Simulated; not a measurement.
Am88+, 7 electrons, occupied as [He] 2s2 2p3. Method: scalar-relativistic Kohn-Sham, r2SCAN, spin-polarised, spherical densities, finite nucleus; open shells are filled with parallel spins first (spin-orbit coupling, left out, can overturn this in heavy ions); meta-GGA in the generalised Kohn-Sham scheme; Fermi nuclear charge, rms radius 5.9048 fm; computed with a radial shooting solver on a logarithmic mesh with Libxc functionals.

Normalised radial functions P(r) = r R(r), r in bohr:

| r | 1s up | 2s up | 2s down |
|---|---|---|---|
| 0.0005831 | 2.3177 | 0.9337 | 0.9307 |
| 0.0007009 | 2.6223 | 1.0537 | 1.0503 |
| 0.0008425 | 2.9592 | 1.1852 | 1.1814 |
| 0.001013 | 3.3293 | 1.3281 | 1.3238 |
| 0.001217 | 3.7326 | 1.4815 | 1.4767 |
| 0.001475 | 4.1872 | 1.6510 | 1.6456 |
| 0.001773 | 4.6516 | 1.8193 | 1.8134 |
| 0.002131 | 5.1376 | 1.9887 | 1.9822 |
| 0.002562 | 5.6352 | 2.1523 | 2.1452 |
| 0.003079 | 6.1300 | 2.3006 | 2.2930 |
| 0.003731 | 6.6221 | 2.4253 | 2.4171 |
| 0.004485 | 7.0441 | 2.4986 | 2.4901 |
| 0.00539 | 7.3860 | 2.5059 | 2.4972 |
| 0.006479 | 7.6118 | 2.4231 | 2.4144 |
| 0.007788 | 7.6836 | 2.2234 | 2.2150 |
| 0.009437 | 7.5553 | 1.8620 | 1.8544 |
| 0.01134 | 7.2094 | 1.3465 | 1.3401 |
| 0.01363 | 6.6350 | 0.6552 | 0.6505 |
| 0.01639 | 5.8468 | -0.2025 | -0.2047 |
| 0.01986 | 4.8458 | -1.2330 | -1.2314 |
| 0.02387 | 3.7954 | -2.2717 | -2.2671 |
| 0.02869 | 2.7559 | -3.2453 | -3.2387 |
| 0.03449 | 1.8273 | -4.0144 | -4.0070 |
| 0.04146 | 1.0860 | -4.4414 | -4.4349 |
| 0.05023 | 0.5483 | -4.4201 | -4.4171 |
| 0.06038 | 0.2422 | -3.9457 | -3.9472 |
| 0.07258 | 0.0884 | -3.1333 | -3.1389 |
| 0.08724 | 0.0256 | -2.1781 | -2.1862 |
| 0.1049 | 0.0056 | -1.2974 | -1.3052 |
| 0.1271 | 0.0008 | -0.6221 | -0.6279 |
| 0.1527 | 0.0001 | -0.2465 | -0.2498 |
| 0.1836 | 0.0000 | -0.0754 | -0.0768 |

1s up: eigenvalue -136561 eV, 0 radial nodes, <r> = 0.0130 bohr, 90 % of the charge inside 0.0241 bohr. 2s up: eigenvalue -33746 eV, 1 radial node at r = 0.0157 bohr, <r> = 0.0533 bohr, 90 % of the charge inside 0.0831 bohr. 2s down: eigenvalue -33578 eV, 1 radial node at r = 0.0157 bohr, <r> = 0.0534 bohr, 90 % of the charge inside 0.0833 bohr.

The run behind this took 0.06 s of wall time on one thread (processor not recorded).
